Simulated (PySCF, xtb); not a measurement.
CH₃Cl₂ISi. Atoms are numbered in the order given.

```xyz
8

C     -1.2703     2.1098     0.0000
Si    -0.8862     0.2914     0.0000
Cl    -1.7025    -0.6043     1.6753
Cl    -1.7025    -0.6043    -1.6753
I      1.5464    -0.0683     0.0000
H     -0.8434     2.5845     0.8962
H     -0.8434     2.5845    -0.8962
H     -2.3619     2.2556     0.0000
```
Charge 0, spin multiplicity 1.

Geometry optimised at B3LYP-D3(BJ)/def2-SVP. The def2 effective core potentials stand for the cores of I; spin–orbit coupling is left out.

Computed with IEF-PCM-B3LYP/def2-SVP (PySCF 2.14.0).

The values are the electrostatic part of the solvation free energy, E(continuum) − E(gas) at the gas-phase geometry, in a cavity of scaled van der Waals radii (PySCF's table); cavitation and dispersion terms are not included. In vacuum the orbital gap is 6.48 eV. The dipole moment in vacuum is 1.95 D.

```tsv
solvent	ε	ΔG(elec) (kcal/mol)	dipole (D)	gap (eV)
water	78.36	-2.3	2.56	6.56
ethylethanoate	5.99	…	…	…
benzene	2.27	-1.0	2.21	6.52
```

Q: Some entries are withheld; supply them. (An estimate is asked for; the answer gives what the named calculation found.)

A: 
- ethylethanoate, ΔG(elec) (kcal/mol): -1.8
- ethylethanoate, dipole (D): 2.41
- ethylethanoate, gap (eV): 6.54

For comparison, GFN2-xTB/ALPB(water) (xtb, at the GFN2-xTB geometry, all terms of that model) gives -2.6 kcal/mol.
